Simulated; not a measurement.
Two members of one family (Same ligands, another metal), computed with an electronic-structure code in the gas phase; def2 core potentials for Hf, Zr, no spin–orbit coupling. The two geometries come from different levels. A negative affinity means that the extra electron isn't bound at that geometry and level; within about 0.2 eV of zero the sign isn't settled. Binding counts from free atoms in the multiplicity of their measured ground term, without zero-point energy. Sets without diffuse functions give affinities that are too small. Names give formal oxidation states. A dash marks a value that wasn't run or was left out as unsound. The structures are stationary points that may keep the symmetry of their start. Remarks come from the PBE and PBE0 runs and from stability tests at other levels; not every state was tested. A HOMO above zero means that the electron is unbound at that level and held by the basis, or that self-interaction error raises the level; the energy of removing that electron tells which. HOMO above LUMO (over both spins in singlets and doublets, within one spin in higher multiplets; at PBE or PBE0), or a gap under 0.15 eV within one spin, warns that the state may not be the lowest or that an electron is smeared out.

First: cis-ZrF2(guanMe)2 (singlet, charge 0, PBE-D4/def2-SVP geometry).

```tsv
atom	x (Å)	y (Å)	z (Å)
Zr1	-1.779	0.572	-0.218
F2	-2.599	2.344	-0.250
F3	-3.452	-0.397	-0.491
N4	-0.175	1.081	1.288
C5	1.155	1.639	1.191
C6	-0.518	0.093	2.135
N7	0.127	-0.161	3.332
C8	0.694	0.909	4.131
C9	0.239	-1.504	3.867
N10	-1.563	-0.622	1.671
C11	-2.504	-1.335	2.510
H12	1.947	0.918	1.505
H13	1.293	2.564	1.796
H14	1.349	1.920	0.135
H15	0.351	1.886	3.748
H16	0.346	0.817	5.184
H17	1.809	0.902	4.140
H18	-0.021	-2.243	3.088
H19	-0.414	-1.677	4.752
H20	1.290	-1.695	4.179
H21	-3.497	-1.327	2.019
H22	-2.235	-2.406	2.663
H23	-2.612	-0.875	3.519
N24	-0.505	1.290	-1.922
C25	-0.646	2.356	-2.891
C26	0.005	0.072	-2.198
N27	0.922	-0.177	-3.203
C28	1.904	0.813	-3.601
C29	0.924	-1.429	-3.936
N30	-0.482	-0.872	-1.372
C31	0.220	-2.089	-1.028
H32	-0.774	1.977	-3.931
H33	0.216	3.061	-2.900
H34	-1.542	2.956	-2.630
H35	1.956	1.618	-2.845
H36	2.909	0.340	-3.662
H37	1.685	1.272	-4.592
H38	0.005	-1.998	-3.710
H39	1.806	-2.067	-3.703
H40	0.935	-1.224	-5.030
H41	-0.022	-2.356	0.022
H42	-0.075	-2.961	-1.655
H43	1.327	-1.982	-1.109
```

| level | HOMO (eV) | LUMO (eV) | gap (eV) | vertical IE (eV) | vertical EA (eV) | vertical triplet (eV) | binding per atom (eV) |
| --- | --- | --- | --- | --- | --- | --- | --- |
| PBE-D4/def2-SVP | -4.68 | -1.07 | 3.60 | – | – | – | – |
| PBE-D4/def2-TZVP | -4.83 | -1.25 | 3.58 | 6.94 | -0.69 | 3.67 | – |
| r2SCAN-D4/def2-TZVP | -5.05 | -1.07 | 3.99 | – | – | 3.88 | – |
| PBE0-D4/def2-SVP | -5.93 | -0.22 | 5.72 | – | – | – | 4.36 |
| PBE0-D4/def2-TZVP | -6.03 | -0.35 | 5.68 | 7.37 | -0.89 | 4.12 | 4.30 |

Metal–donor distances: 2 × F 1.95 Å, 4 × N 2.25 to 2.26 Å. Remarks: HOMO above zero (-1 doublet), gap within one spin near zero at PBE or PBE0 (-1 doublet).

Second: cis-HfF2(guanMe)2 (singlet, charge 0, r2SCAN-D4/def2-SVP geometry).

```tsv
atom	x (Å)	y (Å)	z (Å)
Hf1	1.187	0.615	-1.305
F2	1.545	0.001	-3.119
F3	2.473	2.078	-1.301
N4	0.525	-1.386	-0.485
C5	-0.750	-1.996	-0.195
C6	1.579	-1.487	0.335
N7	1.784	-2.545	1.190
C8	1.374	-3.889	0.844
C9	2.450	-2.380	2.464
N10	2.410	-0.433	0.230
C11	3.823	-0.491	0.531
H12	-0.881	-2.211	0.883
H13	-0.917	-2.941	-0.747
H14	-1.557	-1.308	-0.503
H15	1.089	-3.927	-0.216
H16	2.222	-4.583	0.993
H17	0.526	-4.251	1.456
H18	2.504	-1.315	2.722
H19	3.474	-2.800	2.473
H20	1.867	-2.892	3.252
H21	4.358	0.202	-0.137
H22	4.061	-0.178	1.565
H23	4.243	-1.503	0.381
N24	-0.851	1.235	-1.945
C25	-1.419	1.725	-3.182
C26	-1.222	1.672	-0.727
N27	-2.464	2.193	-0.443
C28	-3.656	1.752	-1.135
C29	-2.637	3.240	0.542
N30	-0.248	1.536	0.181
C31	-0.509	1.354	1.588
H32	-1.792	2.762	-3.090
H33	-2.250	1.100	-3.556
H34	-0.641	1.710	-3.961
H35	-3.449	0.818	-1.673
H36	-4.454	1.549	-0.397
H37	-4.039	2.500	-1.854
H38	-1.658	3.641	0.833
H39	-3.166	2.892	1.451
H40	-3.225	4.067	0.102
H41	0.209	0.622	1.997
H42	-0.384	2.281	2.178
H43	-1.531	0.971	1.781
```

Question: Estimate the same table for the second.

Answer: 
```csv
level,HOMO (eV),LUMO (eV),gap (eV),vertical IE (eV),vertical EA (eV),vertical triplet (eV),binding per atom (eV)
PBE-D4/def2-SVP,-4.63,-0.74,3.89,–,–,–,4.47
PBE-D4/def2-TZVP,-4.77,-0.88,3.89,6.90,-0.91,3.90,4.41
r2SCAN-D4/def2-TZVP,-5.00,-0.66,4.33,–,–,4.12,4.28
PBE0-D4/def2-SVP,-5.89,0.15,6.04,–,–,–,4.37
PBE0-D4/def2-TZVP,-5.98,0.06,6.03,7.32,-1.25,4.33,4.31
```

Metal–donor distances: 2 × F 1.95 Å, 4 × N 2.22 to 2.26 Å. Remarks: HOMO above zero (-1 doublet), gap within one spin near zero at PBE or PBE0 (-1 doublet).

Wall-clock times with 43 atoms in the input: PBE-D4/def2-SVP single point (2 runs), 6 to 7 s each; PBE0-D4/def2-SVP single point (2 runs), 4.7 to 9 s each; PBE-D4/def2-TZVP single point (8 runs), 9 to 25 s each; PBE0-D4/def2-TZVP single point (8 runs), 10 to 30 s each; r2SCAN-D4/def2-TZVP single point (4 runs), 10 to 22 s each; PBE-D4/def2-SVP relaxation, 74 s; r2SCAN-D4/def2-SVP relaxation, 98 s. They ran on one NVIDIA H100 GPU, with 2 threads of AMD EPYC 7R13. Launch command: `dft run in.yaml --threads 2 --pin off --events-out ev --progress --plain --max-ram 32768MiB --backend cuda --devices 0, --max-vram 18GiB`. This isn't a like-for-like benchmark. The hosts and some GPUs were shared, and the program was a development build.
